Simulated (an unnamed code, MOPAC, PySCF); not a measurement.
Donor–acceptor adduct: BFH2 (SMILES BF) (first 4 atoms) with NH3 (SMILES N); geometry from B3LYP-D3(BJ)/def2-TZVP, rigid monomers moved along the line of their centres of mass till B1···N5 is 1.91 Å.
(charge 0, multiplicity 1):
```xyz
8

B     -0.1265    -0.3731     1.4373
F      0.9369     0.3792     0.9221
H     -1.2210     0.0935     1.2095
H     -0.0257    -1.5662     1.2531
N      0.0086    -0.2256     3.3389
H     -0.0417     0.7578     3.5929
H      0.9158    -0.5813     3.6298
H     -0.7157    -0.7296     3.8425
```

```json
[
 {"level": "AM1", "interaction energy (meV)": "-1286.5", "minus MP2/CBS(aug-cc-pVDZ, aug-cc-pVTZ) + ΔCCSD(T)/aug-cc-pVDZ": "102.6", "cost": "-"},
 {"level": "PM3", "interaction energy (meV)": "-2472.3", "minus MP2/CBS(aug-cc-pVDZ, aug-cc-pVTZ) + ΔCCSD(T)/aug-cc-pVDZ": "-1083.2", "cost": "-"},
 {"level": "PM7", "interaction energy (meV)": "-1324.2", "minus MP2/CBS(aug-cc-pVDZ, aug-cc-pVTZ) + ΔCCSD(T)/aug-cc-pVDZ": "64.9", "cost": "-"},
 {"level": "HF/STO-3G (no counterpoise)", "interaction energy (meV)": "-1873.1", "minus MP2/CBS(aug-cc-pVDZ, aug-cc-pVTZ) + ΔCCSD(T)/aug-cc-pVDZ": "-484.0", "cost": "-"},
 {"level": "HF/3-21G (no counterpoise)", "interaction energy (meV)": "-1908.9", "minus MP2/CBS(aug-cc-pVDZ, aug-cc-pVTZ) + ΔCCSD(T)/aug-cc-pVDZ": "-519.9", "cost": "-"},
 {"level": "HF/6-31G* (no counterpoise)", "interaction energy (meV)": "-1368.0", "minus MP2/CBS(aug-cc-pVDZ, aug-cc-pVTZ) + ΔCCSD(T)/aug-cc-pVDZ": "21.0", "cost": "-"},
 {"level": "HF/aug-cc-pVDZ", "interaction energy (meV)": "-1183.7", "minus MP2/CBS(aug-cc-pVDZ, aug-cc-pVTZ) + ΔCCSD(T)/aug-cc-pVDZ": "205.4", "cost": "-"},
 {"level": "HF/aug-cc-pVTZ", "interaction energy (meV)": "-1213.9", "minus MP2/CBS(aug-cc-pVDZ, aug-cc-pVTZ) + ΔCCSD(T)/aug-cc-pVDZ": "175.1", "cost": "-"},
 {"level": "PBE-D3(BJ)/def2-TZVPPD", "interaction energy (meV)": "-1468.7", "minus MP2/CBS(aug-cc-pVDZ, aug-cc-pVTZ) + ΔCCSD(T)/aug-cc-pVDZ": "-79.7", "cost": "×1"},
 {"level": "BP86/6-31G* (no counterpoise)", "interaction energy (meV)": "-1513.8", "minus MP2/CBS(aug-cc-pVDZ, aug-cc-pVTZ) + ΔCCSD(T)/aug-cc-pVDZ": "-124.8", "cost": "-"},
 {"level": "r2SCAN/def2-TZVPPD", "interaction energy (meV)": "-1497.2", "minus MP2/CBS(aug-cc-pVDZ, aug-cc-pVTZ) + ΔCCSD(T)/aug-cc-pVDZ": "-108.2", "cost": "×2"},
 {"level": "r2SCAN-D4/def2-TZVPPD", "interaction energy (meV)": "-1508.7", "minus MP2/CBS(aug-cc-pVDZ, aug-cc-pVTZ) + ΔCCSD(T)/aug-cc-pVDZ": "-119.6", "cost": "×2"},
 {"level": "B3LYP/6-31G*", "interaction energy (meV)": "-1345.1", "minus MP2/CBS(aug-cc-pVDZ, aug-cc-pVTZ) + ΔCCSD(T)/aug-cc-pVDZ": "44.0", "cost": "-"},
 {"level": "B3LYP/6-31G* (no counterpoise)", "interaction energy (meV)": "-1487.3", "minus MP2/CBS(aug-cc-pVDZ, aug-cc-pVTZ) + ΔCCSD(T)/aug-cc-pVDZ": "-98.3", "cost": "-"},
 {"level": "B3LYP/6-311+G** (no counterpoise)", "interaction energy (meV)": "-1360.5", "minus MP2/CBS(aug-cc-pVDZ, aug-cc-pVTZ) + ΔCCSD(T)/aug-cc-pVDZ": "28.6", "cost": "-"},
 {"level": "B3LYP/def2-TZVPPD", "interaction energy (meV)": "-1311.8", "minus MP2/CBS(aug-cc-pVDZ, aug-cc-pVTZ) + ΔCCSD(T)/aug-cc-pVDZ": "77.3", "cost": "×1"},
 {"level": "B3LYP-D3(BJ)/def2-TZVPPD", "interaction energy (meV)": "-1394.0", "minus MP2/CBS(aug-cc-pVDZ, aug-cc-pVTZ) + ΔCCSD(T)/aug-cc-pVDZ": "-4.9", "cost": "×1"},
 {"level": "wB97X-V/def2-TZVPPD", "interaction energy (meV)": "-1429.9", "minus MP2/CBS(aug-cc-pVDZ, aug-cc-pVTZ) + ΔCCSD(T)/aug-cc-pVDZ": "-40.8", "cost": "×3"},
 {"level": "MP2/aug-cc-pVTZ", "interaction energy (meV)": "-1397.0", "minus MP2/CBS(aug-cc-pVDZ, aug-cc-pVTZ) + ΔCCSD(T)/aug-cc-pVDZ": "-7.9", "cost": "×4"},
 {"level": "MP2/CBS(aug-cc-pVDZ, aug-cc-pVTZ) + ΔCCSD(T)/aug-cc-pVDZ", "interaction energy (meV)": "-1389.1", "minus MP2/CBS(aug-cc-pVDZ, aug-cc-pVTZ) + ΔCCSD(T)/aug-cc-pVDZ": "0.0", "cost": "×9"}
]
```

 The comparison column counts from a level with limits of its own.

The rows run from -2472.3 (PM3) to -1183.7 meV (HF/aug-cc-pVDZ). The dispersion term adds -11.4 in r2SCAN-D4, -82.2 in B3LYP-D3(BJ). The 3 functionals in def2-TZVPPD without D3 or D4 span 185.5, from r2SCAN to B3LYP.

Interaction energies are E(AB) − E(A) − E(B) at the monomers' geometry in the complex; basis-set methods are counterpoise corrected. Rows marked so take none.

Cores are frozen in the correlated methods. CBS(a, b) extrapolates the correlation energy as X⁻³ and adds the Hartree–Fock energy of set b. Rows in 3-21G, 6-311+G**, 6-31G*, STO-3G carry no dispersion term and start afresh at each structure (6-31G* with six Cartesian d functions). The state reached by AM1, PM3, PM7 isn't checked; PM7 holds dispersion and hydrogen-bond terms.

Run with the unnamed code (Gaussian basis) for Hartree–Fock, density functionals and correlated methods; MOPAC for AM1, PM3, PM7 (differences of heats of formation); PySCF for 3-21G rows, 6-311+G** rows, 6-31G* rows, STO-3G rows, the dispersion terms. Each number belongs to the level named beside it.

Costs are rough ratios of core time to PBE/def2-TZVPPD (about 2.8 s over the structures, on one shared machine); a dash marks a level with no comparable run of its own.

The unnamed code is a program for electronic structure.
